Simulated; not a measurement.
A set of 12 reactions (ligand exchange), with CCSD(T)/CBS values in kJ/mol:

| reaction | ΔE |
| --- | --- |
| `OBCO` + CH₃SH → `CSBO` + CH₃OH | -67.2 |
| `CO[SiH2][Si](O)(O)F` + NH₃ → `CO[SiH2]N` + `O[SiH](O)F` | -84.0 |
| `C[NH][SnH2][F]` + `N=C=O` → `O=C=[N][SnH2][F]` + CH₃NH₂ | -43.9 |
| `[OH][AlH][CH2]S` + `N[SiH3]` → `[OH][AlH][NH][SiH3]` + CH₃SH | -104.0 |
| `O[Si](O)(F)[SiH2]F` + CH₃OH → `CO[SiH2]F` + `O[SiH](O)F` | -137.7 |
| `[SiH3][SiH2][SiH3]` + `N[SiH](Cl)Cl` → `[SiH3]N[SiH](Cl)Cl` + `[SiH3][SiH3]` | -46.5 |
| `C=C=[N][AlH2]` + `OCS` → `[AlH2][O]CS` + `C=C=N` | -43.6 |
| `[OH][AlH][CH2]O[SiH3]` + `C[SeH]` → `C[Se][AlH][OH]` + `CO[SiH3]` | -136.4 |
| `CO[SiH2]OC(C)=O` + `O[SiH3]` → `CO[SiH2]O[SiH3]` + `CC(=O)O` | -30.2 |
| `BO[SiH2]S` + H₂Se → `S[SiH2][SeH]` + `BO` | 26.4 |
| `B[SiH](N)[SiH2]F` + `O[SiH](O)F` → `O[SiH](F)O[SiH2]F` + `B[SiH2]N` | -134.6 |
| `C=C[Si](C)(O)F` + NH₃ → `C[Si](N)(O)F` + `C=C` | -62.7 |

Gas-phase electronic energies from the program, PBE0-D4/def2-TZVP geometries. CBS: MP2 limit from def2 TZ/QZ plus the TZ coupled-cluster correction, frozen cores. This one scheme is used for every species. DFT in def2-TZVPP. B3LYP here is the variant with VWN-RPA as its local correlation; programs differ in this. def2 core potentials past Kr. For Se, Sn outer-core shells are correlated without core-valence functions, which leaves a few kJ/mol of doubt a bond. Scalar relativity is left out up to krypton. One conformer a species, not always the lowest. Close contacts that the SMILES don't draw, and that count in the energies: S···Al 2.54 Å in `[AlH2][O]CS`.

(1) Give the mean, mean absolute and largest difference (level minus CCSD(T)/CBS, kJ/mol) for: PBE-D4, r2SCAN-D4, ωB97X-V, B2PLYP, PBE, r2SCAN, B3LYP, MP2/def2-TZVPP, SCS-MP2/def2-TZVPP, CCSD/def2-TZVPP, CCSD(T)/def2-TZVPP, MP2/def2-QZVPP, SCS-MP2/def2-QZVPP, MP2/CBS(def2). (Estimate.)

The largest T1 diagnostic in the set is 0.018, for `N=C=O` (customary mark 0.02).

CCSD(T)/CBS is a level of theory with its own doubt, and the functionals carry their triple-zeta basis error, so these figures describe this set and don't rank the functionals.

Answers

(1) The calculation gave: 
```tsv
level	mean	mean absolute	largest
PBE-D4	9.4	13.2	32.7
r2SCAN-D4	1.8	3.9	9.9
ωB97X-V	2.1	2.8	5.7
B2PLYP	-1.0	3.1	6.9
PBE	8.8	11.7	31.4
r2SCAN	1.5	3.6	9.6
B3LYP	1.3	2.8	10.5
MP2/def2-TZVPP	-3.5	4.3	-10.7
SCS-MP2/def2-TZVPP	-4.1	5.8	-12.1
CCSD/def2-TZVPP	-1.2	3.3	7.1
CCSD(T)/def2-TZVPP	-0.2	1.6	4.3
MP2/def2-QZVPP	-3.5	4.2	-10.0
SCS-MP2/def2-QZVPP	-4.1	5.8	-12.4
MP2/CBS(def2)	-3.3	4.1	-8.5
```

Wall-clock times of runs on species here (3 to 15 atoms): PBE-D4/def2-TZVPP single point (43 runs), 0.4 to 4.5 s each on 2 to 4 threads, plus one NVIDIA H100 GPU for 3 of the runs; wB97X-V/def2-TZVPP single point (43 runs), 0.9 to 14 s each on 2 to 4 threads, plus one NVIDIA H100 GPU for 3 of the runs; CCSD(T)/def2-TZVPP single point (43 runs), 1.4 s to 6.1 min each on 2 to 4 threads, plus one NVIDIA H100 GPU for 6 of the runs; PBE0-D4/def2-TZVP vibrational analysis (36 runs), 4.5 s to 4.1 min each on 2 to 4 threads. They ran on various AMD EPYC, Arm Neoverse and Intel Xeon processors (where recorded). Some hosts and some GPUs were shared, and the program was a development build.
